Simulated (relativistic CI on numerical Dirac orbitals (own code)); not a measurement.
# Electric-dipole transitions in At LIX

Computed by Dirac-Coulomb-Breit CI, KLI orbitals optimised for each configuration, a model potential for QED, unscaled Slater integrals (own radial code, finite nucleus).

Configuration list (outside the closed core [Ne]): 3s2 3p6 3d9, 3s2 3p5 3d10, 3s 3p6 3d10, 3s2 3p6 3d8 4s, 3s2 3p6 3d8 4p, 3s2 3p4 3d10 4s, 3s2 3p6 3d8 4d, 3s2 3p4 3d10 4p, 3s2 3p5 3d9 4s, 3s2 3p6 3d8 4f, 3s2 3p4 3d10 4d, 3s2 3p5 3d9 4p, 3s 3p5 3d10 4s, 3s2 3p6 3d7 4s2, 3s 3p5 3d10 4p, 3s2 3p5 3d9 4d, 3s2 3p6 3d7 4s 4p, 3s 3p6 3d9 4s, 3s 3p5 3d10 4d, 3s2 3p5 3d9 4f, 3s2 3p6 3d8 5s, 3p6 3d10 4s, 3s2 3p6 3d7 4p2, 3s2 3p6 3d7 4s 4d, 3s2 3p6 3d8 5p, 3s 3p6 3d9 4p, 3s2 3p5 3d8 4s2, 3p6 3d10 4p, 3s2 3p6 3d7 4p 4d, 3s2 3p6 3d8 5d, 3s2 3p6 3d8 5f, 3s2 3p5 3d8 4s 4p, 3s2 3p6 3d8 5g, 3p6 3d10 4d, 3s 3p6 3d9 4d, 3s2 3p6 3d7 4d2. Levels of other configurations are missing.

| λ vac (Å) | Lower | Upper | A (s⁻¹) | gf | Branching (%) |
| --- | --- | --- | --- | --- | --- |
| 3.5809 | 3s2 3p6 3d9 2D_5/2 [1] | 3s2 3p5 3d9 4d 2F°_7/2 [302] | 1.01e+14 | 1.55e+00 | 95.8 |
| 3.5823 | 3s2 3p6 3d9 2D_5/2 [1] | 3s2 3p5 3d9 4d 2D°_5/2 [301] | 1.12e+14 | 1.29e+00 | 95.4 |
| 3.5903 | 3s2 3p6 3d9 2D_3/2 [2] | 3s2 3p5 3d9 4d 2F°_5/2 [333] | 1.63e+14 | 1.89e+00 | 97.8 |
| 3.5913 | 3s2 3p6 3d9 2D_3/2 [2] | 3s2 3p5 3d9 4d 2D°_3/2 [332] | 1.39e+14 | 1.08e+00 | 95.3 |
| 3.5924 | 3s2 3p6 3d9 2D_3/2 [2] | 3s2 3p5 3d9 4d 2P°_1/2 [330] | 2.27e+14 | 8.79e-01 | 98.6 |
| 3.5954 | 3s2 3p6 3d9 2D_5/2 [1] | 3s2 3p5 3d9 4d 2P°_3/2 [297] | 1.11e+14 | 8.58e-01 | 97.5 |
| 3.6038 | 3s2 3p6 3d9 2D_5/2 [1] | 3s2 3p5 3d9 4d 2F°_7/2 [293] | 7.65e+13 | 1.19e+00 | 96.8 |
| 3.6148 | 3s2 3p6 3d9 2D_5/2 [1] | 3s2 3p5 3d9 4d 2P°_3/2 [289] | 1.03e+14 | 8.08e-01 | 97.4 |
| 3.6164 | 3s2 3p6 3d9 2D_5/2 [1] | 3s2 3p5 3d9 4d 2D°_5/2 [287] | 1.05e+14 | 1.23e+00 | 98.0 |
| 3.8512 | 3s2 3p6 3d9 2D_3/2 [2] | 3s2 3p6 3d8 4f 2F°_5/2 [262] | 4.69e+14 | 6.25e+00 | 99.9 |
| 3.8597 | 3s2 3p6 3d9 2D_5/2 [1] | 3s2 3p6 3d8 4f 2D°_5/2 [233] | 6.67e+14 | 8.93e+00 | 98.4 |
| 3.8601 | 3s2 3p6 3d9 2D_5/2 [1] | 3s2 3p6 3d8 4f 2F°_7/2 [232] | 7.49e+14 | 1.34e+01 | 99.9 |
| 3.8666 | 3s2 3p6 3d9 2D_5/2 [1] | 3s2 3p6 3d8 4f 2P°_3/2 [224] | 5.94e+14 | 5.32e+00 | 97.8 |
| 3.8695 | 3s2 3p6 3d9 2D_3/2 [2] | 3s2 3p6 3d8 4f 2D°_3/2 [257] | 5.87e+14 | 5.27e+00 | 99.8 |
| 3.8721 | 3s2 3p6 3d9 2D_3/2 [2] | 3s2 3p6 3d8 4f 2F°_5/2 [256] | 3.00e+14 | 4.04e+00 | 99.8 |
| 3.8909 | 3s2 3p6 3d9 2D_3/2 [2] | 3s2 3p6 3d8 4f 2P°_1/2 [250] | 2.45e+14 | 1.11e+00 | 99.8 |
| 4.0005 | 3s2 3p6 3d9 2D_3/2 [2] | 3s2 3p6 3d8 4f 2P°_1/2 [240] | 6.04e+14 | 2.90e+00 | 99.9 |
| 4.0013 | 3s2 3p6 3d9 2D_5/2 [1] | 3s2 3p6 3d8 4f 2F°_7/2 [174] | 1.06e+14 | 2.03e+00 | 99.7 |
| 4.0031 | 3s2 3p6 3d9 2D_3/2 [2] | 3s2 3p6 3d8 4f 2D°_3/2 [239] | 4.43e+14 | 4.26e+00 | 91.3 |
| 4.0083 | 3s2 3p6 3d9 2D_3/2 [2] | 3s2 3p6 3d8 4f 2F°_5/2 [238] | 3.68e+14 | 5.31e+00 | 93.0 |
| 4.0155 | 3s2 3p6 3d9 2D_5/2 [1] | 3s2 3p6 3d8 4f 2D°_5/2 [173] | 2.70e+14 | 3.92e+00 | 99.9 |
| 4.0156 | 3s2 3p5 3d10 2P°_3/2 [3] | 3s2 3p5 3d9 4f 2D_5/2 [394] | 2.99e+14 | 4.34e+00 | 98.9 |
| 4.0157 | 3s2 3p6 3d9 2D_5/2 [1] | 3s2 3p6 3d8 4f 2F°_7/2 [172] | 2.70e+14 | 5.23e+00 | 99.9 |
| 4.0217 | 3s2 3p5 3d10 2P°_3/2 [3] | 3s2 3p5 3d9 4f 2D_3/2 [392] | 3.16e+14 | 3.06e+00 | 98.9 |
| 4.0244 | 3s2 3p6 3d9 2D_5/2 [1] | 3s2 3p6 3d8 4f 2F°_5/2 [171] | 6.83e+13 | 9.95e-01 | 99.4 |
| 4.0353 | 3s2 3p6 3d9 2D_5/2 [1] | 3s2 3p6 3d8 4f 2P°_3/2 [166] | 1.96e+14 | 1.91e+00 | 99.8 |
| 4.0356 | 3s2 3p5 3d10 2P°_3/2 [3] | 3s2 3p5 3d9 4f 2P_1/2 [388] | 2.85e+14 | 1.39e+00 | 98.9 |
| 4.3307 | 3s2 3p6 3d9 2D_5/2 [1] | 3s2 3p5 3d9 4s 2F°_7/2 [77] | 4.12e+13 | 9.27e-01 | 97.3 |
| 20.520 | 3s2 3p6 3d8 4p 4D°_7/2 [11] | 3s2 3p5 3d9 4p 4P_5/2 [136] | 4.15e+12 | 1.57e+00 | 86.8 |
| 20.534 | 3s2 3p6 3d8 4s 2F_7/2 [7] | 3s2 3p5 3d9 4s 2D°_5/2 [87] | 4.02e+12 | 1.53e+00 | 11.4 |
| 20.544 | 3s2 3p6 3d8 4p 2G°_9/2 [12] | 3s2 3p5 3d9 4p 2F_7/2 [138] | 3.69e+12 | 1.87e+00 | 82.5 |
| 20.556 | 3s2 3p6 3d8 4s 4F_9/2 [6] | 3s2 3p5 3d9 4s 4D°_7/2 [86] | 3.86e+12 | 1.96e+00 | 29.7 |
| 30.922 | 3s2 3p6 3d8 4p 2F°_5/2 [16] | 3s2 3p6 3d8 4d 2G_7/2 [68] | 1.97e+12 | 2.26e+00 | 91.4 |
| 30.948 | 3s2 3p6 3d8 4p 2G°_9/2 [12] | 3s2 3p6 3d8 4d 4G_9/2 [65] | 1.22e+12 | 1.75e+00 | 57.5 |
| 31.096 | 3s2 3p6 3d8 4p 4D°_7/2 [11] | 3s2 3p6 3d8 4d 4D_7/2 [63] | 1.38e+12 | 1.60e+00 | 70.8 |
| 31.105 | 3s2 3p6 3d8 4p 4G°_7/2 [24] | 3s2 3p6 3d8 4d 4H_9/2 [97] | 2.05e+12 | 2.98e+00 | 96.6 |
| 31.171 | 3s2 3p6 3d8 4p 2G°_9/2 [12] | 3s2 3p6 3d8 4d 2H_11/2 [64] | 2.07e+12 | 3.62e+00 | 98.1 |
| 31.310 | 3s2 3p6 3d8 4p 2H°_9/2 [31] | 3s2 3p6 3d8 4d 2I_11/2 [104] | 2.05e+12 | 3.62e+00 | 98.2 |
| 35.794 | 3s2 3p6 3d8 4s 4F_9/2 [6] | 3s2 3p6 3d8 4p 4F°_9/2 [36] | 8.49e+11 | 1.63e+00 | 59.6 |
| 35.827 | 3s2 3p6 3d8 4s 2D_5/2 [8] | 3s2 3p6 3d8 4p 2F°_7/2 [40] | 1.26e+12 | 1.94e+00 | 61.5 |
| 36.123 | 3s2 3p6 3d8 4s 2F_7/2 [7] | 3s2 3p6 3d8 4p 2D°_5/2 [38] | 1.29e+12 | 1.52e+00 | 7.1 |
| 36.136 | 3s2 3p6 3d8 4s 2F_7/2 [7] | 3s2 3p6 3d8 4p 2F°_7/2 [37] | 9.15e+11 | 1.43e+00 | 6.5 |
| 36.175 | 3s2 3p6 3d8 4s 4F_7/2 [13] | 3s2 3p6 3d8 4p 4G°_9/2 [47] | 1.42e+12 | 2.78e+00 | 99.8 |
| 36.196 | 3s2 3p6 3d8 4s 4F_9/2 [6] | 3s2 3p6 3d8 4p 4G°_11/2 [35] | 1.42e+12 | 3.35e+00 | 100.0 |
| 36.392 | 3s2 3p6 3d8 4s 2G_9/2 [19] | 3s2 3p6 3d8 4p 2H°_11/2 [55] | 1.41e+12 | 3.35e+00 | 100.0 |

Terms are leading LS components. Brackets give the number of a level in order of energy, since labels repeat. The list gives strong lines, with weight on those to low levels, without lines whose two gauges differ by over a factor of 2.5, among the lowest 400 of 3960 levels, so that lines to higher ones, which can be the strongest, are missing. Levels whose partners in the same complex of configurations lie outside the list can be far off, and so can their lines. Rates are taken at the computed energies, electric ones in the length gauge.

At this charge energies of transitions that change n are usually good to better than 1 %, and those within a shell (Δn = 0) to a few per cent.

LS names give the leading component of a level, which can be under half, so a name can repeat, a term be missing and a line seem to break the LS rules.

Time and hardware: the calculation behind this took 5 s on one thread (processor not recorded).
